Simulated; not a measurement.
The multiplicity was assumed; other spin states weren't computed. def2 core potentials replace the inner electrons of Ta.

B3LYP has the VWN-RPA correlation part, as in Gaussian. 

Cartesian coordinates (Å):
```xyz
36

Ta     2.0777    -0.0008     0.0556
Ta     0.0215     2.0332     0.0026
Ta    -0.0371    -0.0013     2.0442
Ta    -2.0380     0.0022    -0.0546
Ta     0.0188    -2.0317    -0.0017
Ta     0.0723     0.0029    -2.0431
Cl     2.4990     2.4562     0.0707
Cl     2.4136    -0.0033     2.5318
Cl     2.4958    -2.4584     0.0653
Cl     2.5489     0.0013    -2.3970
Cl    -0.0472     2.4743     2.4777
Cl    -2.4628     2.4641    -0.0648
Cl     0.0871     2.4790    -2.4717
Cl    -2.5138    -0.0001     2.3975
Cl    -0.0508    -2.4779     2.4724
Cl    -2.4661    -2.4592    -0.0701
Cl    -2.3782     0.0052    -2.5316
Cl     0.0841    -2.4727    -2.4769
O      4.3768    -0.0025     0.0986
H      4.8940    -0.7927     0.3519
H      4.8961     0.7833     0.3614
O      0.0436     4.3307     0.0045
H     -0.1733     4.8670     0.7925
H     -0.1634     4.8685    -0.7851
O     -0.0778    -0.0039     4.3455
H     -0.3269    -0.7963     4.8612
H     -0.3544     0.7779     4.8634
O     -4.3394     0.0032    -0.0983
H     -4.8548    -0.7861    -0.3583
H     -4.8547     0.7890    -0.3687
O      0.0383    -4.3294    -0.0033
H     -0.1488    -4.8658    -0.7988
H     -0.1980    -4.8672     0.7780
O      0.1176     0.0056    -4.3451
H      0.3911    -0.7835    -4.8538
H      0.4095     0.7895    -4.8517
```
Charge +2, spin multiplicity 1.

**Question.** Estimate the HOMO–LUMO gap, LUMO, vertical electron affinity (Delta-SCF), vertical ionisation energy (Delta-SCF), HOMO and total energy that B3LYP-D3(BJ)/def2-SVPD // PBE-D3(BJ)/def2-SVP returns for this input.

**Answer.** 
```
Item                                           Result
--------------------------------------  -------------
HOMO–LUMO gap                                 2.35 eV
LUMO                                         -8.27 eV
vertical electron affinity (Delta-SCF)        7.05 eV
vertical ionisation energy (Delta-SCF)       11.84 eV
HOMO                                        -10.61 eV
total energy                            -6322.2585 Ha
```
